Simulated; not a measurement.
Reactions of CH3BCl2S (`CSB(Cl)Cl`).

Program: an electronic-structure code. Geometries: PBE0-D4/def2-TZVP. ΔE: electronic, gas phase. CCSD(T)/CBS adds triple-zeta CCSD(T) − MP2 to the extrapolated MP2 energy (def2 sets, frozen cores). This one scheme is used for every species, atoms too. Functionals use def2-TZVPP. B3LYP here is the variant with VWN-RPA as its local correlation; programs differ in this. No spin–orbit coupling; open shells (•) take unrestricted orbitals. Spin–orbit coupling would lower the free atoms: a little for B, C, Cl, S. Bonds to Ga, Ge, Na are less sure, by a few kJ/mol each and by 10 to 20 or more in all where they break to atoms, as the def2 sets lack core-valence functions. Scalar relativity is left out up to krypton. One conformer a species, not always the lowest.

```tsv
reaction	B3LYP-D4 (kJ/mol)	CCSD(T)/CBS(def2) (kJ/mol)
`CSB(Cl)Cl` + `NC[SiH2][GeH3]` → `ClB(Cl)[SiH2][GeH3]` + `CSCN`	97	100
`CSB(Cl)Cl` + `CBF` → `CSB(F)Cl` + `CBCl`	1	2
`CSB(Cl)Cl` + `N=C=O` → `O=C=NB(Cl)Cl` + CH₃SH	-21	-14
`CSB(Cl)Cl` + `BCS` → `CSBCl` + `SCBCl`	-25	-26
`CSB(Cl)Cl` + `C[NH][Ga]([Cl])[Cl]` → `C[N](C)[Ga]([Cl])[Cl]` + `SB(Cl)Cl`	21	23
`CSB(Cl)Cl` → B• + C• + 2 Cl• + 3 H• + S•	2888	2894
`CSB(Cl)Cl` + `[Na][Cl]` → `ClB(Cl)Cl` + `C[S][Na]`	109	113
`CSB(Cl)Cl` + H–F → `CSB(F)Cl` + HCl	-53	-44
`CSB(Cl)Cl` + `Cl[SiH]1CS1` → `C[Si]1(Cl)CS1` + `SB(Cl)Cl`	-56	-57
```

Largest T1 diagnostic: 0.018, for `N=C=O`.

Wall times of runs on species here (2 to 13 atoms): PBE0-D4/def2-TZVPP single point (23 runs), 0.15 to 5.5 s each on 2 to 4 threads, plus one NVIDIA H100 GPU for one of the runs; PBE0-D4/def2-TZVP vibrational analysis (20 runs), 1.2 s to 3.5 min each on 2 to 4 threads. They ran on various AMD EPYC, Arm Neoverse and Intel Xeon processors (where recorded). Some hosts and some GPUs were shared, so the times are rough. The program was a development build.
